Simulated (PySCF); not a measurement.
Gas-phase reaction: 2 ZnF₂ + C₄H₆ (cyclic) = Zn + 2 CH₂CF₂ + ZnH₂

Computed with PySCF and rigid-rotor harmonic-oscillator thermochemistry at 1 bar. † marks an energy on the PBE0/def2-TZVP geometry and frequencies; other levels use their own. 6-31G* has spherical d functions here. All species are closed-shell singlets. Zn: all electrons, no relativistic terms. ZnH₂: computed as isolated molecules; such fragments, hydroxides, amides, oligomers or adducts are transient or little studied in the gas. The harmonic model lacks anharmonicity and excited electronic states, which grow with temperature; levels with a mode under 35 cm⁻¹ are left out.

```csv
level,"ΔE electronic, kJ","ΔH°(298 K), kJ","ΔS°(298 K), J/K","ΔG°(1400 K), kJ"
HF/6-31G*,491,466,120,293
M06-2X/def2-TZVP†,413,391,123,216
r2SCAN/def2-TZVP†,408,387,123,212
LDA/def2-TZVP†,369,348,123,172
ωB97M-V/def2-TZVP†,398,377,123,201
```
ΔH° is lowest at LDA/def2-TZVP† and highest at HF/6-31G*. No reference value is set beside these.
